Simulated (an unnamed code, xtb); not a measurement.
One start relaxed at several levels (xtb for GFN2-xTB, else the unnamed code in def2-TZVP with def2 ECPs; the unnamed code runs restricted): Re(O)3(Me) (intended: SMILES [CH3][Re](=[O])(=[O])=[O]), torsions set: O2-Re1-C5-H6 = -60 deg.

```xyz
8

Re     0.7385    -0.0850    -0.8992
O     -0.3239     0.4628    -2.0381
O      1.8668     0.9555    -0.2868
O      0.9867    -1.7119    -0.7567
C     -0.6488     0.0765     0.7896
H     -0.9672     1.1145     0.8950
H     -0.1397    -0.2514     1.6989
H     -1.5124    -0.5611     0.5971
```
Charge 0, spin multiplicity 1.

Bonds are judged by distance (1.2 times the sum of covalent radii, 1.32 for bridging hydrogen, 1.5 where pieces are held stiffly; atoms across a flat four-ring of two O, N, S or halogen bridges, and doubly bridged s-block atoms, are not joined).

```csv
level,first stationary point,lowering from it (kcal/mol),final structure,point group,C–Re bonds (Å),O–Re bonds (Å),C–H bonds (Å),lowest mode (cm⁻¹),"rough cost (core-s, shared machine)"
GFN2-xTB,minimum,0.0,same bonds,C3v,2.192,1.653,1.091,109,-
PBE0-D3(BJ),minimum,0.0,same bonds,C3v,…,…,…,…,200
```

### Question
Estimate the withheld PBE0-D3(BJ) entries.

### Answer

- PBE0-D3(BJ), C–Re bonds (Å): 2.074
- PBE0-D3(BJ), O–Re bonds (Å): 1.696
- PBE0-D3(BJ), C–H bonds (Å): 1.092
- PBE0-D3(BJ), lowest mode (cm⁻¹): 169

Spin–orbit coupling is left out, which matters for heavy atoms.
